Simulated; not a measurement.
The numbers below are computed, except where a source is named.
These are the eigenvalues of the occupied orbitals of an atom or ion with whole-number occupations (eV). Code: a radial shooting solver on a logarithmic mesh with Libxc functionals. Model: Dirac Kohn-Sham, revPBE, spin-unpolarised, spherical densities, finite nucleus; Fermi nuclear charge, rms radius of each element as measured or else 0.836 A^(1/3) + 0.57 fm.

1s1/2: -98390.30
2s1/2: -17927.39
2p1/2: -17258.51
2p3/2: -14508.19
3s1/2: -4420.689
3p1/2: -4115.163
3p3/2: -3493.113
3d3/2: -2993.970
3d5/2: -2863.719
4s1/2: -1078.544
4p1/2: -943.4675
4p3/2: -787.1208
4d3/2: -567.7599
4d5/2: -538.6233
4f5/2: -252.3238
4f7/2: -245.2808
5s1/2: -233.0329
5p1/2: -184.0351
5p3/2: -151.3290
5d3/2: -80.7777
5d5/2: -76.2984
6s1/2: -51.3140
6p1/2: -38.5683
6p3/2: -33.6692

Which element is it, and in what charge state? The configuration may be excited. Open shells, if any, fill j = l - 1/2 first.

Answer. Z = 86, radon, charge +3: Rn3+ in [Xe] 4f14 5d10 6s1 6p4. The list shows which subshells hold electrons but not how many an open one holds; the 1s level, -3615.8 hartree, gives Z - s = 85.0 by -(Z - s)^2/2, which with screening and relativity narrows Z to a few neighbours, and the depths of the outer levels then fix element, charge and occupations together.

Run time: the run behind this took 0.19 s (wall time) on one thread (processor not recorded).
